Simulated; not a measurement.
Rb IV, 34 electrons, occupied as [Ar] 3d10 4s2 4p4. Method: scalar-relativistic Kohn-Sham, PBEsol, spin-unpolarised, spherical densities, finite nucleus; Fermi nuclear charge, rms radius 4.2036 fm; computed with a radial shooting solver on a logarithmic mesh with Libxc functionals.

Local quantities along the radius. ELF = 1/(1 + alpha^2) is the electron localisation function; alpha = (tau - tau_W)/tau_unif compares the Pauli kinetic energy density with that of the uniform gas; s = |grad rho|/(2 (3 pi^2)^(1/3) rho^(4/3)) is the reduced gradient; -r V(r) is the screened charge that the Kohn-Sham potential presents (atomic units); r v_xc is r times the local exchange-correlation potential (hartree bohr). tau is taken from the large components.

r (bohr)    ELF    alpha       s  -r V(r)   r v_xc
0.003653  0.999  0.02252  0.4825    36.44  -0.1353
0.004834  0.999  0.02504  0.4736    36.24  -0.1666
0.006447  0.999  0.02929  0.4745    35.98  -0.2063
0.00853   0.999  0.03617  0.4855    35.65  -0.2524
0.01138   0.998  0.04852  0.5086    35.20  -0.3070
0.01505   0.995  0.07100  0.5450    34.63  -0.3646
0.02008   0.986   0.1189  0.6001    33.89  -0.4238
0.02657   0.951   0.2259  0.6706    32.98  -0.4738
0.03515   0.808   0.4874  0.7391    31.86  -0.5085
0.04688   0.469    1.065  0.7232    30.45  -0.5276
0.06203   0.299    1.530  0.5133    28.80  -0.5555
0.08273   0.457    1.089  0.3029    26.84  -0.6609
0.1095    0.721   0.6222  0.3264    24.65  -0.7946
0.146     0.772   0.5436  0.4803    22.11  -0.8740
0.1932    0.510   0.9809  0.6142    19.41  -0.8585
0.2556    0.259    1.690  0.4098    16.54  -0.8378
0.3409    0.538   0.9272  0.2103    13.64   -1.019
0.4511    0.769   0.5477  0.3615    10.93   -1.161
0.6016    0.705   0.6473  0.6333    8.567   -1.122
0.796     0.325    1.441  0.8706    6.794  -0.9318
1.062     0.255    1.707  0.5817    5.501  -0.8546
1.405     0.718   0.6268  0.5977    4.688  -0.9365
1.859     0.792   0.5120   1.095    4.094  -0.8632
2.479     0.488    1.024   2.323    3.618  -0.5790
3.28      0.071    3.628   5.836    3.413  -0.4092
4.375     0.002    25.70   20.90    3.202  -0.2017

On this mesh the ELF has minima near r = 0.062, 0.26, 0.92 bohr, which separate the shells, and maxima near 0.13 (0.78), 0.52 (0.77), 1.6 (0.81).

The run behind this took 0.1 s on one thread of AMD EPYC 7R43. The host was shared, so the time is rough.
